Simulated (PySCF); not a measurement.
Point groups of optimised structures. Computed, not measured: PBE0-D3(BJ)/def2-SVP geometry optimisation, gas phase, def2 core potentials past Kr (PySCF 2.14.0). The symmetry is that of the one conformer found, every atom within 0.08 Å of its image; none is proved a minimum here. Atoms past krypton carry def2 core potentials. The geometries of the anions come from a basis without diffuse functions.

(1) [W(NCS)(CO)5]-, `[O+]#[C-]->[W-](<-[C-]#[O+])(<-[C-]#[O+])(<-[C-]#[O+])(<-[C-]#[O+])[N]=C=S`: symmetry, top, dipole?

(2) What symmetry has `[N:1]#[C:2][C-:3]([F:4])[C:5]#[N:6]` (charge -1)?

(3) Si(NMeEt)2H2, `CCN(C)[SiH2]N(C)CC`: symmetry, top, dipole?

(4) What symmetry has `[CH3:1][C:2]([CH3:3])=[C:4]=[C:5]([CH3:6])[CH3:7]`?

Results:

(1) C4v; prolate symmetric top; symmetry number 4; 8 operations, which sort the 14 atoms into 8 sets; dipole about the centre of mass 5.47 D, along the axis; A, B, C = 586.0, 321.0, 320.8 MHz.

(2) C2v; asymmetric top; symmetry number 2; 4 operations, which sort the 6 atoms into 4 sets; dipole about the centre of mass 2.29 D, along b, the twofold axis; A, B, C = 6376, 2778, 1935 MHz; heavy atoms equivalent by symmetry: N1/N6, C2/C5.

(3) C2; near-prolate asymmetric top; symmetry number 2; 2 operations, which sort the 27 atoms into 14 sets; this conformer is chiral (no improper operation); dipole 0.85 D, along b, the twofold axis.

(4) D2d; prolate symmetric top; symmetry number 4; 8 operations, which sort the 19 atoms into 5 sets; dipole forbidden by symmetry (computed 0.00 D); heavy atoms equivalent by symmetry: C1/C3/C6/C7, C2/C5.

Cost: 4 timed runs behind this (PBE0-D3(BJ)/def2-SVP geometry optimisation; inputs of 6 to 27 atoms) needed 9.7 s to 14 min of wall time each, on one thread of various Arm Neoverse and Intel Xeon processors. The hosts were shared with other jobs.
